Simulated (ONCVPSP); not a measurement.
# Pseudopotential generation for astatine (At): ONCV, PBE, scalar-relativistic.

The input file (ONCVPSP 4.0.1):

```
# ATOM AND REFERENCE CONFIGURATION
# atsym  z   nc   nv     iexc    psfile
  At 85.00   10    5        4      upf
#
#   n    l    f
    1    0    2.00
    2    0    2.00
    2    1    6.00
    3    0    2.00
    3    1    6.00
    3    2   10.00
    4    0    2.00
    4    1    6.00
    4    2   10.00
    4    3   14.00
    5    0    2.00
    5    1    6.00
    5    2   10.00
    6    0    2.00
    6    1    5.00
#
# PSEUDOPOTENTIAL AND OPTIMIZATION
# lmax
    2
#
#   l,   rc,      ep,       ncon, nbas, qcut
    0    1.15    0.00    5   10    9.60
    1    1.45    0.00    3    7   10.30
    2    1.70    0.00    4    9   10.10
#
# LOCAL POTENTIAL
# lloc, lpopt,  rc(5),   dvloc0
    4    3    0.85    0.00
#
# VANDERBILT-KLEINMAN-BYLANDER PROJECTORs
# l, nproj, debl
    0    2    1.00
    1    3    3.40
    2    2    1.80
#
# MODEL CORE CHARGE
# icmod, fcfact, rcfact
    0    0.00    0.00
#
# LOG DERIVATIVE ANALYSIS
# epsh1, epsh2, depsh
   -8.00    5.00    0.04
#
# OUTPUT GRID
# rlmax, drl
    6.00    0.01
#
# TEST CONFIGURATIONS
# ncnf
    4
# nvcnf
#   n    l    f
    5
    5    0    2.00
    5    1    6.00
    5    2   10.00
    6    0    2.00
    6    1    4.00
#
    5
    5    0    2.00
    5    1    6.00
    5    2   10.00
    6    0    2.00
    6    1    3.00
#
    5
    5    0    2.00
    5    1    6.00
    5    2   10.00
    6    0    2.00
    6    1    2.00
#
    5
    5    0    2.00
    5    1    6.00
    5    2   10.00
    6    0    1.00
    6    1    5.00
#
```

Command:

```bash
oncvpsp.x < At.dat > At.out
```

Output (shortened: citation, most of the input echo, consistency checks and plot data are left out):

```
ONCVPSP  (Optimized Norm-Conservinng Vanderbilt PSeudopotential)
scalar-relativistic version 4.0.1

#   n    l    f        energy (Ha)
    1    0    2.00    -3.5259078E+03
    2    0    2.00    -6.3919968E+02
    2    1    6.00    -5.4342919E+02
    3    0    2.00    -1.5595694E+02
    3    1    6.00    -1.2879705E+02
    3    2   10.00    -1.0241923E+02
    4    0    2.00    -3.6733021E+01
    4    1    6.00    -2.7841904E+01
    4    2   10.00    -1.7958940E+01
    4    3   14.00    -7.1474261E+00
    5    0    2.00    -6.8546712E+00
    5    1    6.00    -4.2933708E+00
    5    2   10.00    -1.4561450E+00
    6    0    2.00    -7.1198927E-01
    6    1    5.00    -2.4501323E-01

Reference configufation results
  iterations    24
  all-electron total energy (Ha)   -2.28679255D+04

Begin loop to  construct optimized pseudo wave functions
and semi-local pseudopoentials for all angular momenta

Calculating optimized projector #   1

 for l=   0

    Fraction of norm inside rc  0.917577
    Optimizing pswf for qcut=   9.60 a_B^-1,  ecut=  46.03 Ha
    Residual kinetic energy error=  5.45D-04 Ha

    Energy error per electron        Cutoff
         Ha          eV             Ha
         0.01000     0.27211       36.39
         0.00100     0.02721       43.62
         0.00010     0.00272      173.65
         0.00001     0.00027      231.18

Calculating optimized projector #   2

 for l=   0

    Fraction of norm inside rc  0.078986
    Optimizing pswf for qcut=   9.60 a_B^-1,  ecut=  46.03 Ha
    Residual kinetic energy error=  3.41D-04 Ha

    Energy error per electron        Cutoff
         Ha          eV             Ha
         0.01000     0.27211       34.08
         0.00100     0.02721       42.22
         0.00010     0.00272       66.90
         0.00001     0.00027      169.98

   Wellstate for l =  1  n =  8
     eigenvalue =   3.1550
     asymptotic potential =   3.6550
     half-point radius =  3.4101

Calculating optimized projector #   1

 for l=   1

    Fraction of norm inside rc  0.956244
    Optimizing pswf for qcut=  10.30 a_B^-1,  ecut=  53.09 Ha
    Residual kinetic energy error=  3.52D-07 Ha

    Energy error per electron        Cutoff
         Ha          eV             Ha
         0.01000     0.27211       16.41
         0.00100     0.02721       30.49
         0.00010     0.00272       39.34
         0.00001     0.00027       45.10

Calculating optimized projector #   2

 for l=   1

    Fraction of norm inside rc  0.069867
    Optimizing pswf for qcut=  10.30 a_B^-1,  ecut=  53.09 Ha
    Residual kinetic energy error=  2.40D-07 Ha

    Energy error per electron        Cutoff
         Ha          eV             Ha
         0.01000     0.27211       14.10
         0.00100     0.02721       25.62
         0.00010     0.00272       38.23
         0.00001     0.00027       45.04

Calculating optimized projector #   3

 for l=   1

    Fraction of norm inside rc  0.072927
    Optimizing pswf for qcut=  10.30 a_B^-1,  ecut=  53.09 Ha
    Residual kinetic energy error=  1.38D-06 Ha

    Energy error per electron        Cutoff
         Ha          eV             Ha
         0.01000     0.27211       15.92
         0.00100     0.02721       32.98
         0.00010     0.00272       42.38
         0.00001     0.00027       48.57

   Wellstate for l =  2  n =  6
     eigenvalue =   0.3439
     asymptotic potential =   0.8439
     half-point radius =  4.3050

Calculating optimized projector #   1

 for l=   2

    Fraction of norm inside rc  0.909233
    Optimizing pswf for qcut=  10.10 a_B^-1,  ecut=  51.02 Ha
    Residual kinetic energy error=  1.73D-08 Ha

    Energy error per electron        Cutoff
         Ha          eV             Ha
         0.01000     0.27211       25.12
         0.00100     0.02721       31.54
         0.00010     0.00272       36.90
         0.00001     0.00027       41.60

Calculating optimized projector #   2

 for l=   2

    Fraction of norm inside rc  0.059211
    Optimizing pswf for qcut=  10.10 a_B^-1,  ecut=  51.02 Ha
    Residual kinetic energy error=  2.55D-09 Ha

    Energy error per electron        Cutoff
         Ha          eV             Ha
         0.01000     0.27211       19.82
         0.00100     0.02721       26.91
         0.00010     0.00272       33.02
         0.00001     0.00027       38.23

Construct Vanderbilt / Kleinmman-Bylander projectors

B matrix Hermiticity error, ll=   0
   1   2    2.0619E-03

  Orthonormal projector coefficients  2.6416E+01  3.7114E+00

B matrix Hermiticity error, ll=   1
   1   2    8.3841E-04
   1   3    1.3796E-03
   2   3   -2.4088E-04

  Orthonormal projector coefficients  1.9950E+01  5.3483E+00  5.0641E-01

B matrix Hermiticity error, ll=   2
   1   2    2.6201E-04

  Orthonormal projector coefficients  9.9350E+00  1.2673E+00

Pseudoatom total energy -263.768323

Diagnostic tests using Vanderbilt-Kleinman-Bylander pseudopotentials
  1 or more projectors used as specified by nproj input data

   l    rcore       rmatch      e in        delta e   norm test  slope test

   0   1.1524917   1.1874838  -6.8546712   0.0000000   1.0003886   1.0003858
   0   1.1524917   1.1874838  -0.7119893   0.0000447   1.0001428   1.0001207

   1   1.4553219   1.4995086  -4.2933708   0.0000070   1.0003423   1.0003364
   1   1.4553219   1.4995086  -0.2450132   0.0000179   1.0000909   1.0000616
   1   1.4553219   1.4995086   3.1549868   0.0001666   1.0004885   1.0004885

   2   1.7002256   1.7518481  -1.4561450   0.0000024   1.0002005   1.0002173
   2   1.7002256   1.7518481   0.3438550   0.0000338   1.0003861   1.0003861

 Testing for bound ghosts
   n   l    E NL Schr. Eq   E Basis Diag.   E Cutoff

   1   0       -6.854671       -6.854670    338.32
   2   0       -0.711945       -0.643920    338.32

   2   1       -4.293364       -4.293362    144.10
   3   1       -0.244995       -0.185898    144.10

   3   2       -1.456143       -1.456135    153.93

 Testing for highly-localized positive-energy ghosts
       l    <radius>/rc     E Basis Diag.   E Cutoff

       0        0.273336        7.178797    338.32  WARNING - GHOST(+)

Test configuration 0

   n   l     f        eae           eps        diff
   1   0  2.0000-3525.90782463
   2   0  2.0000 -639.19967715
   2   1  6.0000 -543.42919393
   3   0  2.0000 -155.95694327
   3   1  6.0000 -128.79705106
   3   2 10.0000 -102.41922973
   4   0  2.0000  -36.73302083
   4   1  6.0000  -27.84190442
   4   2 10.0000  -17.95893962
   4   3 14.0000   -7.14742611
   5   0  2.0000   -6.85467115   -6.85467115    0.00D+00
   5   1  6.0000   -4.29337083   -4.29336385    6.98D-06
   5   2 10.0000   -1.45614503   -1.45614263    2.41D-06
   6   0  2.0000   -0.71198927   -0.71194459    4.47D-05
   6   1  5.0000   -0.24501323   -0.24499531    1.79D-05

    Total energies and differences
      AE_ref= -2.28679255D+04  AE_tst= -2.28679255D+04  dif=  0.00D+00
      PS_ref= -2.63768323D+02  PS_tst= -2.63768323D+02  dif= -6.82D-13
      PSP excitation error=  6.82D-13

Test configuration 1

   n   l     f        eae           eps        diff
   1   0  2.0000-3526.24160314
   2   0  2.0000 -639.53243997
   2   1  6.0000 -543.76203801
   3   0  2.0000 -156.28927507
   3   1  6.0000 -129.12938795
   3   2 10.0000 -102.75155250
   4   0  2.0000  -37.06503413
   4   1  6.0000  -28.17387823
   4   2 10.0000  -18.29086013
   4   3 14.0000   -7.47928681
   5   0  2.0000   -7.18556104   -7.18573527   -1.74D-04
   5   1  6.0000   -4.62401793   -4.62417720   -1.59D-04
   5   2 10.0000   -1.78542572   -1.78541528    1.04D-05
   6   0  2.0000   -1.02410214   -1.02405659    4.56D-05
   6   1  4.0000   -0.53167626   -0.53165988    1.64D-05

    Total energies and differences
      AE_ref= -2.28679255D+04  AE_tst= -2.28675402D+04  dif=  3.85D-01
      PS_ref= -2.63768323D+02  PS_tst= -2.63382848D+02  dif=  3.85D-01
      PSP excitation error= -1.71D-04

Test configuration 2

   n   l     f        eae           eps        diff
   1   0  2.0000-3526.62044434
   2   0  2.0000 -639.90940114
   2   1  6.0000 -544.13914219
   3   0  2.0000 -156.66541261
   3   1  6.0000 -129.50553268
   3   2 10.0000 -103.12767897
   4   0  2.0000  -37.44053112
   4   1  6.0000  -28.54929243
   4   2 10.0000  -18.66616850
   4   3 14.0000   -7.85447894
   5   0  2.0000   -7.55881277   -7.55930647   -4.94D-04
   5   1  6.0000   -4.99670700   -4.99717570   -4.69D-04
   5   2 10.0000   -2.15545768   -2.15544437    1.33D-05
   6   0  2.0000   -1.36852971   -1.36849898    3.07D-05
   6   1  3.0000   -0.84792183   -0.84792590   -4.07D-06

    Total energies and differences
      AE_ref= -2.28679255D+04  AE_tst= -2.28668529D+04  dif=  1.07D+00
      PS_ref= -2.63768323D+02  PS_tst= -2.62695195D+02  dif=  1.07D+00
      PSP excitation error= -5.09D-04

Test configuration 3

   n   l     f        eae           eps        diff
   1   0  2.0000-3527.03698057
   2   0  2.0000 -640.32310188
   2   1  6.0000 -544.55305339
   3   0  2.0000 -157.07784334
   3   1  6.0000 -129.91797240
   3   2 10.0000 -103.54009837
   4   0  2.0000  -37.85194815
   4   1  6.0000  -28.96057619
   4   2 10.0000  -19.07728653
   4   3 14.0000   -8.26541695
   5   0  2.0000   -7.96669666   -7.96767523   -9.79D-04
   5   1  6.0000   -5.40363414   -5.40457649   -9.42D-04
   5   2 10.0000   -2.55825680   -2.55825434    2.46D-06
   6   0  2.0000   -1.73768693   -1.73769585   -8.93D-06
   6   1  2.0000   -1.18711468   -1.18716920   -5.45D-05

    Total energies and differences
      AE_ref= -2.28679255D+04  AE_tst= -2.28658376D+04  dif=  2.09D+00
      PS_ref= -2.63768323D+02  PS_tst= -2.61679363D+02  dif=  2.09D+00
      PSP excitation error= -1.06D-03

Test configuration 4

   n   l     f        eae           eps        diff
   1   0  2.0000-3526.30764128
   2   0  2.0000 -639.59733014
   2   1  6.0000 -543.82676187
   3   0  2.0000 -156.35473269
   3   1  6.0000 -129.19481951
   3   2 10.0000 -102.81691528
   4   0  2.0000  -37.13056634
   4   1  6.0000  -28.23931803
   4   2 10.0000  -18.35618891
   4   3 14.0000   -7.54458069
   5   0  2.0000   -7.24980943   -7.24972405    8.54D-05
   5   1  6.0000   -4.68734096   -4.68724213    9.88D-05
   5   2 10.0000   -1.84412809   -1.84399310    1.35D-04
   6   0  1.0000   -1.06079535   -1.06075437    4.10D-05
   6   1  5.0000   -0.55802765   -0.55800487    2.28D-05

    Total energies and differences
      AE_ref= -2.28679255D+04  AE_tst= -2.28670427D+04  dif=  8.83D-01
      PS_ref= -2.63768323D+02  PS_tst= -2.62885230D+02  dif=  8.83D-01
      PSP excitation error= -2.35D-04
```

The run took about 6.1 s on one core of a shared server CPU.
